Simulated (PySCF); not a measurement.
**$^{15}$N chemical shifts**

- shieldings: GIAO PBE0/pcSseg-1
- GFN2-xTB geometry
- program: PySCF
- a single conformation, rapidly exchanging positions averaged, no solvent, non-relativistic Hamiltonian

Shieldings were converted by a linear fit to measured shifts: $^{15}$N: δ = -148.07 − 0.921σ (rms 6.3 ppm, 71 shifts vs CH3NO2, solution or neat liquid). Occasional misses reach two or three times the rms, and more in compound classes unlike the fitted ones.

Give the $^{15}$N shifts of `[SiH3]C[C@@H]1CN[SiH2]N1`, `CCN1CC[C@@H](C)N1[SiH3]`, `C/C(=N\N[SiH3])C(C)(C)C`, `C=CCN(CC)N(C)[SiH3]`, `CN[SiH2]n1cncc1CF`, `O=[N+]([O-])F`, `CN1CCC[C@H]([SiH3])N1C`, `C=N[Si@H](C(C)C)N(C)C`, `CCC[Si@]1(N)CCN1C`.

## Answers


```json
{"compound": "[SiH3:1][CH2:2][C@@H:3]1[CH2:4][NH:5][SiH2:6][NH:7]1", "environment": "N7: nitrogen bonded to C, Si, H, in a 5-membered ring", "δ (ppm)": "-353.5"}
{"compound": "[SiH3:1][CH2:2][C@@H:3]1[CH2:4][NH:5][SiH2:6][NH:7]1", "environment": "N5: nitrogen bonded to C, Si, H, in a 5-membered ring", "δ (ppm)": "-375.6"}
{"compound": "[CH3:1][CH2:2][N:3]1[CH2:4][CH2:5][C@@H:6]([CH3:7])[N:8]1[SiH3:9]", "environment": "N3: nitrogen bonded to O or N", "δ (ppm)": "-277.6"}
{"compound": "[CH3:1][CH2:2][N:3]1[CH2:4][CH2:5][C@@H:6]([CH3:7])[N:8]1[SiH3:9]", "environment": "N8: nitrogen bonded to O or N", "δ (ppm)": "-292.3"}
{"compound": "[CH3:1]/[C:2](=[N:3]\\[NH:4][SiH3:5])[C:6]([CH3:7])([CH3:8])[CH3:9]", "environment": "N3: imine nitrogen", "δ (ppm)": "-61.8"}
{"compound": "[CH3:1]/[C:2](=[N:3]\\[NH:4][SiH3:5])[C:6]([CH3:7])([CH3:8])[CH3:9]", "environment": "N4: nitrogen bonded to O or N", "δ (ppm)": "-297.2"}
{"compound": "[CH2:1]=[CH:2][CH2:3][N:4]([CH2:5][CH3:6])[N:7]([CH3:8])[SiH3:9]", "environment": "N4: nitrogen bonded to O or N", "δ (ppm)": "-297.2"}
{"compound": "[CH2:1]=[CH:2][CH2:3][N:4]([CH2:5][CH3:6])[N:7]([CH3:8])[SiH3:9]", "environment": "N7: nitrogen bonded to O or N", "δ (ppm)": "-342.5"}
{"compound": "[CH3:1][NH:2][SiH2:3][n:4]1[cH:5][n:6][cH:7][c:8]1[CH2:9][F:10]", "environment": "N6: pyridine-type nitrogen of an azole", "δ (ppm)": "-110.3"}
{"compound": "[CH3:1][NH:2][SiH2:3][n:4]1[cH:5][n:6][cH:7][c:8]1[CH2:9][F:10]", "environment": "N4: pyrrole-type ring nitrogen", "δ (ppm)": "-223.9"}
{"compound": "[CH3:1][NH:2][SiH2:3][n:4]1[cH:5][n:6][cH:7][c:8]1[CH2:9][F:10]", "environment": "N2: nitrogen bonded to C, Si, H", "δ (ppm)": "-377.3"}
{"compound": "O=[N+]([O-])F", "environment": "nitrogen bonded to F, 2 O", "δ (ppm)": "-104.4"}
{"compound": "[CH3:1][N:2]1[CH2:3][CH2:4][CH2:5][C@H:6]([SiH3:7])[N:8]1[CH3:9]", "environment": "N2: nitrogen bonded to O or N", "δ (ppm)": "-305.8"}
{"compound": "[CH3:1][N:2]1[CH2:3][CH2:4][CH2:5][C@H:6]([SiH3:7])[N:8]1[CH3:9]", "environment": "N8: nitrogen bonded to O or N", "δ (ppm)": "-309.4"}
{"compound": "[CH2:1]=[N:2][Si@H:3]([CH:4]([CH3:5])[CH3:6])[N:7]([CH3:8])[CH3:9]", "environment": "N2: imine nitrogen", "δ (ppm)": "5.3"}
{"compound": "[CH2:1]=[N:2][Si@H:3]([CH:4]([CH3:5])[CH3:6])[N:7]([CH3:8])[CH3:9]", "environment": "N7: nitrogen bonded to 2 C, Si", "δ (ppm)": "-376.3"}
{"compound": "[CH3:1][CH2:2][CH2:3][Si@:4]1([NH2:5])[CH2:6][CH2:7][N:8]1[CH3:9]", "environment": "N8: nitrogen bonded to 2 C, Si, in a 4-membered ring", "δ (ppm)": "-338.1"}
{"compound": "[CH3:1][CH2:2][CH2:3][Si@:4]1([NH2:5])[CH2:6][CH2:7][N:8]1[CH3:9]", "environment": "N5: nitrogen bonded to Si, 2 H", "δ (ppm)": "-363.2"}
```

Time and hardware: 9 timed runs behind this (PBE0/pcSseg-1 NMR shielding; inputs of 4 to 25 atoms) needed 3.9 s to 3.8 min of wall time each (median 58 s), on one thread of various AMD EPYC, Arm Neoverse and Intel Xeon processors (where recorded). Some hosts were shared, so the times are rough.
